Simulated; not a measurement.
Reactions of propene.

Gas-phase electronic energies from the program, PBE0-D4/def2-TZVP geometries. CCSD(T)/CBS is the MP2 limit (def2-TZVPP, def2-QZVPP) plus CCSD(T) − MP2 in def2-TZVPP, frozen cores. This one scheme is used for every species. DFT in def2-TZVPP. Each species was taken in one conformer, which may not be the lowest.

```json
{"reaction": "`C=CC` + `BBC` → `BBCC` + `C=C`", "PBE-D4 (eV)": "0.24"}
{"reaction": "`C=CC` + `C[SiH](N)O` → `CN[SiH](C)O` + `C=C`", "PBE-D4 (eV)": "0.52"}
{"reaction": "`C=CC` + `BO` → `BOC=C` + CH₄", "PBE-D4 (eV)": "0.20"}
{"reaction": "`C=CC` + `C=CCS` → `C=CCSC=C` + CH₄", "PBE-D4 (eV)": "-0.24"}
```

(1) Give the CCSD(T)/CBS values in the same order. (Best estimate.)

Largest T1 diagnostic: 0.014, for `BOC=C`.

Results:

(1) The calculation gave: 0.20, 0.52, 0.28, -0.15 eV.

Wall-clock times of runs on species here: PBE0-D4/def2-TZVP vibrational analysis (10 runs), 1.7 s to 3.7 min each. They ran on 2 to 4 threads of various AMD EPYC, Arm Neoverse and Intel Xeon processors (where recorded). Some shared hosts; development build.
